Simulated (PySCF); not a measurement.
Someone meant to run CCSD/3-21G run with PySCF on H4NSi, charge -1, singlet, at a GFN2-xTB geometry (a state made from the parent by changing its charge).

Input for PySCF:
```python
from pyscf import gto, scf, cc

mol = gto.Mole()
mol.atom = '''
N     1.06081552   -0.44674877   -0.27886805
Si   -0.43284525    0.14606496    0.08459518
H     1.84419818    0.03117596    0.16623169
H    -0.94982978    0.13633056    1.52622372
H    -1.44806805   -0.67137940   -0.65186278
'''
mol.basis = '3-21g'
mol.charge = -1
mol.verbose = 4
mol.build()

mf = scf.RHF(mol)
mf.kernel()

mycc = cc.CCSD(mf)
mycc.kernel()
print('E(CCSD) = %.10f' % mycc.e_tot)
mf.analyze()
```

The log (banner, timings and long lists left out):

```
Traceback (most recent call last):
  File "input.py", line 14, in <module>
  File "site-packages/pyscf/gto/mole.py", line 2604, in build
  File "site-packages/pyscf/gto/mole.py", line 2392, in nelec
RuntimeError: Electron number 25 and spin 0 are not consistent
Note mol.spin = 2S = Nalpha - Nbeta, not 2S+1
```

Task: Why isn't this the intended calculation, and what should change?

Result: The line of atom 6 (H) was lost. The program stops before any SCF cycle: `RuntimeError: Electron number 25 and spin 0 are not consistent`. Mend: put the missing hydrogen line back.
```diff
+    H    -0.81217557    1.58620486   -0.27284878
 '''
```
The mended run converges to -343.98170 Eh.
